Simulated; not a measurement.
Effect of the nuclear size on the mendelevium ion Md2+, [Rn] 5f13. Method: Dirac Kohn-Sham, BLYP, spin-unpolarised, spherical densities, finite nucleus; open shells fill j = l - 1/2 first; Fermi nuclear charge, rms radius 5.89 fm; computed with a radial shooting solver on a logarithmic mesh with Libxc functionals. The rms radius is varied about that value; shifts are against it.

rms radius (fm)  total energy shift (eV)  density at nucleus (e/bohr^3)  1s1/2 shift (meV)  2s1/2 shift (meV)  5p1/2 shift (meV)  6s1/2 shift (meV)  6p1/2 shift (meV)  5f7/2 shift (meV)  7s1/2 (empty) shift (meV)
5.132                               -214                      1.465e+07             -80200             -15000              -29.6              -55.5              -4.95               3.13                      -6.89
5.4679                              -120                      1.401e+07             -45200              -8430              -16.7              -31.2              -2.79               1.76                      -3.88
5.8921                                 0                      1.328e+07              0.000              0.000              0.000              0.000              0.000              0.000                      0.000
6.3811                               142                      1.255e+07              53300               9930               19.8               36.8               3.30              -2.08                       4.57
6.9998                               326                      1.175e+07             122000              22800               45.6               84.5               7.60              -4.78                       10.5

Slopes of the eigenvalues against <r^2> in GHz/fm^2, as finite differences over the two radii next to the reference (eigenvalue slopes, not the field-shift constants of lines): 1s1/2 2200000, 2s1/2 410000, 5p1/2 815, 6s1/2 1520, 6p1/2 136, 5f7/2 -85.9, 7s1/2 (empty) 189.

Cost: 5 timed runs behind this needed 0.25 to 0.27 s of wall time each (median 0.26 s), on one thread (processor not recorded).
